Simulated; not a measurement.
H$_{3}$AlCl$_{3}$N, charge -1, doublet, at the geometry of the source list (a state made from the parent by changing its charge; the spin is typed, not shown lowest) (a gas-phase anion, which may not be bound at this level); CAM-B3LYP/3-21G.

The input:
Input:
```yaml
crystal:
  periodic: [false, false, false]
  atoms:
    - {symbol: Al, position_ang: [-0.04960000, 0.74120000, 0.80280000]}
    - {symbol: Cl, position_ang: [1.94840000, 1.19290000, 0.93450000]}
    - {symbol: Cl, position_ang: [-0.86010000, -0.44240000, 2.27100000]}
    - {symbol: Cl, position_ang: [-1.27960000, 2.10790000, -0.10970000]}
    - {symbol: N, position_ang: [0.04790000, -0.71630000, -0.77580000]}
    - {symbol: H, position_ang: [-0.64000000, -0.51370000, -1.49750000]}
    - {symbol: H, position_ang: [-0.13590000, -1.65040000, -0.41690000]}
    - {symbol: H, position_ang: [0.96880000, -0.71920000, -1.20840000]}
basis:
  gaussian:
    orbitals: 3-21G.json
hamiltonian:
  xc: cam_b3lyp
total_charge: -1
magnetization: {spin_polarized: true, initial_magnetization: 1}
accuracy: high
```
The basis file holds 3-21G in the JSON format of the Basis Set Exchange.

What the program printed (banner, timings and long lists left out):

```
Functional definition: CAM-B3LYP
1547 factors; integrals over basis functions are off by at most 7.5e-9 eV
448 factors; integrals over basis functions are off by at most 2.4e-9 eV
mean field evaluation 1: about -45481.8220 eV, gradient 1.5e1 eV
mean field evaluation 2: about -45482.6372 eV, gradient 1.1e1 eV
mean field evaluation 4: about -45483.1386 eV, gradient 7.2e-1 eV
mean field evaluation 8: about -45483.2139 eV, gradient 5.9e-2 eV
mean field evaluation 16: about -45483.2141 eV, gradient 4.2e-4 eV
mean field evaluation 32: about -45483.0898 eV, gradient 2.0e0 eV
mean field -45483.21411103 eV, -1671.4772889506 hartree, gradient 7.7e-8 eV, S^2 0.751602; 2 other end points of the search recorded, 0 dependent functions left out
reference -45483.21413060 eV, -1671.4772896697 hartree; 38, 37 occupied and 29, 30 virtual orbitals, 1547 factors
Total energy: -45483.21413060 eV, -1671.4772896697 hartree
```
